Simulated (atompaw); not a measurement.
uranium (U): PAW (atompaw) pseudisation with LDA (PW92), scalar-relativistic reference atom.

atompaw 4.2.0.5 input, output lines left out:

```
U 92
LDA-PW scalarrelativistic loggrid 2001 logderivrange -6 5 276
7 7 6 5 0 0
7 1 0
6 2 1
5 3 3
0 0 0
c
c
c
c
c
v
v
c
c
c
c
v
v
c
c
c
v
c
v
3
2.88 2.84 2.40 1.58
n
n
y
0.2
n
y
0.25
n
custom polynom2 7 10 vanderbiltortho sinc
4 0 vpsmatchnc
2.26
2.08
2.22
2.88
2.88
2.88
1.92
2.88
```

All-electron outer shells of the reference configuration (LDA (PW92), scalar-relativistic, ld1.x):

```csv
shell,level (eV),outermost node (bohr),outermost maximum (bohr)
5p,-207.17,0.41,0.71
5d,-99.00,0.43,0.80
6s,-48.09,0.78,1.35
6p,-23.37,0.89,1.61
7s,-4.40,1.75,3.46
5f,-3.49,0.44,1.07
6d,-2.47,1.07,2.41
7p,-1.22,2.22,4.97
```

Results:

```
Cutoffs needed                                           : 25 Ry and 140 Ry (the cutoffs (Ry, on a coarse ladder) from which the occupation-weighted sum of valence levels, in a spherical-Bessel basis at the reference potential, stays within 10 and 1 mRy of its value at 400 Ry)
Ghost test                                               : ghost states, extra bound levels that the all-electron valence spectrum of the same l lacks: s at -378.7 eV, p at -0.20 eV; a true bound ghost makes a file unfit for plane-wave use (spherical-Bessel basis up to 400 Ry, 20 bohr box)
Lowest eigenvalue of the overlap operator                : 0.06 (s channel)
Overlap eigenvalues printed by atompaw (projector basis) : 0.0686, 0.44, 0.536, 0.57, 1.31e+03, 5.98e+03, 1.42e+04, 1.97e+04
Share of each valence orbital outside the PAW sphere     : 6s 1 %, 7s 81 %, 6p 6 %, 7p 96 %, 6d 53 %, 5f 6 %
```

Generation and tests took about 15 s on one core of a shared server CPU.
